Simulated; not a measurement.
Results of a calculation; reference values are marked as such.
Fm98+, configuration [He]. Level of theory: scalar-relativistic Kohn-Sham, r2SCAN, spin-polarised, spherical densities, finite nucleus; meta-GGA in the generalised Kohn-Sham scheme; Fermi nuclear charge, rms radius 5.89 fm (estimated from 0.836 A^(1/3) + 0.57 fm) (a radial shooting solver on a logarithmic mesh with Libxc functionals).

Normalised radial functions P(r) = r R(r), r in bohr:

r	1s
0.0007237	3.1223
0.0008358	3.4127
0.0009653	3.7228
0.001115	4.0522
0.001287	4.3999
0.001499	4.7848
0.001731	5.1633
0.001999	5.5514
0.002309	5.9436
0.002688	6.3543
0.003104	6.7306
0.003585	7.0834
0.00414	7.3995
0.004781	7.6636
0.005566	7.8676
0.006428	7.9714
0.007423	7.9700
0.008573	7.8474
0.009981	7.5730
0.01153	7.1691
0.01331	6.6273
0.01537	5.9606
0.01775	5.1937
0.02067	4.3158
0.02387	3.4666
0.02757	2.6509
0.03184	1.9151
0.03706	1.2652
0.0428	0.7899
0.04943	0.4516

1s: eigenvalue -158276 eV, 0 radial nodes, <r> = 0.0119 bohr, 90 % of the charge inside 0.0223 bohr.

Time and hardware: the run behind this took 0.04 s on one thread (processor not recorded).
